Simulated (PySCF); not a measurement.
Species: `F[C](F)(F)[GeH2][CH2]N`. The columns A, B, C and D hold Mulliken, IAO, Hirshfeld and ESP-fitted charges (e) of one PBE0/pcSseg-1 density (PySCF), in a shuffled order. Coordinates in Å (PBE0-D3(BJ)/def2-SVP); the density's dipole moment is (1.36, -0.80, -1.34) D.

```csv
atom,x,y,z,A,B,C,D
N1,1.771,0.138,0.966,-0.234,-0.980,-0.553,-0.440
C2,1.282,0.566,-0.328,-0.097,+0.342,-0.377,-0.299
Ge3,-0.290,-0.436,-0.978,+0.302,-0.025,+0.557,+0.324
C4,-1.752,-0.029,0.324,+0.168,+0.490,+0.576,+0.540
F5,-2.867,-0.734,0.107,-0.102,-0.184,-0.275,-0.264
F6,-1.362,-0.290,1.590,-0.101,-0.215,-0.290,-0.283
F7,-2.089,1.270,0.288,-0.105,-0.184,-0.283,-0.272
H8,2.060,-0.838,0.950,+0.111,+0.360,+0.245,+0.180
H9,1.046,0.216,1.676,+0.100,+0.387,+0.251,+0.186
H10,2.088,0.503,-1.077,+0.045,+0.034,+0.154,+0.148
H11,1.003,1.632,-0.284,+0.044,+0.004,+0.157,+0.154
H12,-0.049,-1.953,-0.875,-0.067,-0.012,-0.084,+0.012
H13,-0.834,-0.061,-2.369,-0.063,-0.020,-0.078,+0.014
```

Task: Which column most likely holds the ESP-fitted charges?

Result: B. Σ q r misses the density's dipole by 0.08 D (B), 0.48 D (A), 1.99 D (C), 2.76 D (D). Charges fitted to the outside potential are the only set here that is tied to the molecule's multipoles.

Task: And the Hirshfeld charges?

Result: A. The mean sizes are 0.118 e (A), 0.240 e (D), 0.249 e (B), 0.298 e (C), and Hirshfeld charges are commonly the smallest of these schemes.

As computed, A = Hirshfeld, B = ESP-fitted, C = IAO, D = Mulliken. Hydrogens on carbon: Hirshfeld +0.04 to +0.04, ESP-fitted 0.00 to +0.03, IAO +0.15 to +0.16, Mulliken +0.15 to +0.15 e.

The Hirshfeld scheme divides the density at each point in proportion to the densities of the neutral, spherically averaged free atoms. The Mulliken scheme counts on each atom the diagonal of the density matrix times the overlap matrix over that atom's basis functions.

Geometry: PBE0-D3(BJ)/def2-SVP, one conformer, isolated molecule. The calculation is non-relativistic, for germanium too.

The run behind these numbers computed NMR shieldings as well. On Arm Neoverse N1, one thread, shared host with 64 logical CPUs at a one-minute load of 61, this took 54 s (with the writing of density and orbital grids) and 1.0 GiB of memory at its peak.

Shape of the structure used: `[NH2:1][CH2:2][GeH2:3][C:4]([F:5])([F:6])[F:7]`: N1–C2–Ge3–C4 64°, C2–Ge3–C4–F5 -174°, H–N1–C2–Ge3 61°, H–N1–C2–Ge3 -58°.
